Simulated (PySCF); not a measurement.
# A survey of ¹⁷O NMR shifts

[PySCF 2.14.0 with density-fitted response routines: NMR shieldings at PBE0/pcSseg-1/GIAO; coordinates at the GFN2-xTB level; relativity neglected; rapidly exchanging positions averaged; a single conformation; no solvent]

Shieldings were converted by a linear fit to measured shifts: ¹⁷O (scatter 10.7 ppm rms, 12.2 ppm with the 3 outliers that the fit left out vs liquid water, solution or neat liquid). Occasional misses reach two or three times the rms, and more in compound classes unlike the fitted ones.

(1) Give the ¹⁷O shifts of `C=Cc1cccc2c1COC2=O`, `COC1=C[P@@H](=O)CC1`, `COCC[C@@H]1OCC(=O)[SiH2]1`.

(2) Order these by ¹⁷O shift, lowest first.
A. O=Cc1[nH]nnc1[SiH3]
B. CC(O)=S
C. CSCS[SiH2]O[SiH3]

Results:

(1) 
```
                                                                     compound                 environment  δ (ppm)
[CH2:1]=[CH:2][c:3]1[cH:4][cH:5][cH:6][c:7]2[c:8]1[CH2:9][O:10][C:11]2=[O:12]  O12: ester carbonyl oxygen    336.4
[CH2:1]=[CH:2][c:3]1[cH:4][cH:5][cH:6][c:7]2[c:8]1[CH2:9][O:10][C:11]2=[O:12]    O10: ester alkoxy oxygen    151.8
                     [CH3:1][O:2][C:3]1=[CH:4][P@@H:5](=[O:6])[CH2:7][CH2:8]1            O2: ether oxygen     88.7
                     [CH3:1][O:2][C:3]1=[CH:4][P@@H:5](=[O:6])[CH2:7][CH2:8]1              O6: P=O oxygen     60.4
       [CH3:1][O:2][CH2:3][CH2:4][C@@H:5]1[O:6][CH2:7][C:8](=[O:9])[SiH2:10]1         O9: carbonyl oxygen    738.4
       [CH3:1][O:2][CH2:3][CH2:4][C@@H:5]1[O:6][CH2:7][C:8](=[O:9])[SiH2:10]1            O6: ether oxygen      6.6
       [CH3:1][O:2][CH2:3][CH2:4][C@@H:5]1[O:6][CH2:7][C:8](=[O:9])[SiH2:10]1            O2: ether oxygen    -14.6
```

(2) C (-25.5 ppm, oxygen bonded to 2 Si), B (222.5 ppm, oxygen bonded to C, H), A (561.9 ppm, aldehyde oxygen).

Run times: 6 timed runs behind this (PBE0/pcSseg-1 NMR shielding; inputs of 8 to 22 atoms) needed 7.7 s to 1.8 min of wall time each (median 55 s), on one thread of various Arm Neoverse and Intel Xeon processors (where recorded). Some hosts were shared with other jobs, which can slow a run.
